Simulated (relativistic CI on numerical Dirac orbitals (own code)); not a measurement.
## Inner-shell lines of Gd LIX

Method of calculation: Dirac-Coulomb-Breit CI, KLI orbitals optimised for each configuration, model QED (radiative potential, 1s self-energy scaled to tabulated hydrogen-like ionisation energies), valence Slater integrals scaled by 0.85 (own radial code, finite nucleus).

Configuration list: 1s²2s²2p², 1s2s²2p³, 1s2s²2p²3p, 1s2s2p³3p, 1s²2s2p³, 1s2s2p⁴. Levels of other configurations are missing.

The table holds the strongest lines. The upper levels have an inner-shell vacancy. Auger decay, open to those above the ionisation limit, is not computed, and radiative decays to configurations outside the model are missing too. Absolute energies can be off by a few tenths of a per cent, and at this charge the scaling can make term splittings too narrow, so close lines can change order. LS names give the leading component, which can be well under half, for lower levels too. Brackets number the levels in order of energy.

```tsv
E (eV)	Upper	Lower	A (s⁻¹)	gA (s⁻¹)
42775.9	1s2s2p⁴ ⁵P3 [24]	1s²2s2p³ ³D°3 [9]	3.81e+15	2.67e+16
42810.0	1s2s2p⁴ ⁵P3 [24]	1s²2s2p³ ⁵S°2 [8]	5.16e+15	3.61e+16
42818.1	1s2s2p⁴ ³D3 [33]	1s²2s2p³ ³P°2 [14]	6.30e+15	4.41e+16
42831.8	1s2s²2p³ ³D°3 [19]	1s²2s²2p² ³P2 [6]	6.49e+15	4.54e+16
42848.1	1s2s²2p³ ¹P°1 [17]	1s²2s²2p² ¹D2 [3]	8.32e+15	2.49e+16
43516.7	1s2s2p⁴ ⁵P3 [24]	1s²2s2p³ ³P°2 [4]	3.50e+15	2.45e+16
43574.8	1s2s2p⁴ ³D1 [27]	1s²2s2p³ ³D°1 [5]	1.61e+16	4.84e+16
43585.8	1s2s2p⁴ ³D3 [33]	1s²2s2p³ ³D°3 [9]	8.73e+15	6.11e+16
43586.0	1s2s2p⁴ ³P2 [25]	1s²2s2p³ ³P°2 [4]	1.46e+16	7.31e+16
43588.6	1s2s²2p³ ¹P°1 [17]	1s²2s²2p² ³P0 [1]	1.22e+16	3.67e+16
43600.5	1s2s2p⁴ ⁵P2 [32]	1s²2s2p³ ⁵S°2 [8]	8.29e+15	4.14e+16
43604.9	1s2s2p⁴ ¹P1 [37]	1s²2s2p³ ¹D°2 [12]	1.51e+16	4.53e+16
43617.9	1s2s²2p³ ³S°1 [20]	1s²2s²2p² ³P1 [2]	1.53e+16	4.59e+16
43632.2	1s2s²2p³ ¹D°2 [21]	1s²2s²2p² ¹D2 [3]	1.47e+16	7.35e+16
43641.6	1s2s²2p³ ³P°2 [30]	1s²2s²2p² ³P2 [6]	9.65e+15	4.83e+16
43643.0	1s2s2p⁴ ³D2 [35]	1s²2s2p³ ³D°3 [9]	1.15e+16	5.73e+16
43651.8	1s2s2p⁴ ¹D2 [39]	1s²2s2p³ ¹D°2 [12]	7.42e+15	3.71e+16
43653.3	1s2s2p⁴ ³S1 [40]	1s²2s2p³ ³P°2 [14]	1.55e+16	4.65e+16
43653.5	1s2s2p⁴ ³P1 [34]	1s²2s2p³ ⁵S°2 [8]	1.36e+16	4.09e+16
43676.2	1s2s²2p³ ¹P°1 [31]	1s²2s²2p² ³P2 [6]	1.54e+16	4.61e+16
```

Run time: the calculation behind this needed 0.32 s of wall time on one thread (processor not recorded).
